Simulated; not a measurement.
The numbers below are computed, except where a source is named.
Md LXIV, 38 electrons, occupied as [Kr] 4d2. Code: a radial shooting solver on a logarithmic mesh with Libxc functionals. Model: scalar-relativistic Kohn-Sham, r2SCAN, spin-polarised, spherical densities, finite nucleus; open shells are filled with parallel spins first (spin-orbit coupling, left out, can overturn this in heavy ions); meta-GGA in the generalised Kohn-Sham scheme; Fermi nuclear charge, rms radius 5.89 fm (estimated from 0.836 A^(1/3) + 0.57 fm).

Normalised radial functions P(r) = r R(r), r in bohr:

```
   r/bohr * 4s down, o 4d up, + 4d down (the largest magnitude, 2.35, reaches the edge; | marks zero, & curves that meet)
0.0007966                             &   *
 0.001013                             &    *
 0.001277                             &     *
 0.001624                             &     *
 0.002064                             &      *
 0.002603                             &       *
 0.003309                             &       *
 0.004173                             &       *
 0.005305                             &       *
  0.00669                             &      *
 0.008505                             &    *
  0.01081                             |& *
  0.01363                            *|&
  0.01733                        *    | &
  0.02186                    *        |  &
  0.02779                 *           |    &
  0.03533                  *          |       &
  0.04455                      *      |          &
  0.05664                             |*            &
  0.07142                             |          *     &
   0.0908                             |              & *
   0.1154                             |        &    *
   0.1456                           & |*
   0.1851            *&               |
   0.2334  *  &                       |
   0.2967     &                       |
   0.3741            &  *             |
   0.4756                      & *    |
   0.6046                           &*|
   0.7625                             &
```

4s down: eigenvalue -5213.3 eV, 3 radial nodes at r = 0.0129, 0.0549, 0.147 bohr, <r> = 0.254 bohr, 90 % of the charge inside 0.360 bohr. 4d up: eigenvalue -4198.1 eV, 1 radial node at r = 0.140 bohr, <r> = 0.267 bohr, 90 % of the charge inside 0.388 bohr. 4d down (empty): eigenvalue -4185.2 eV, 1 radial node at r = 0.140 bohr, <r> = 0.267 bohr, 90 % of the charge inside 0.388 bohr.

Cost: the calculation behind this took 0.22 s (wall time) on one thread (processor not recorded).
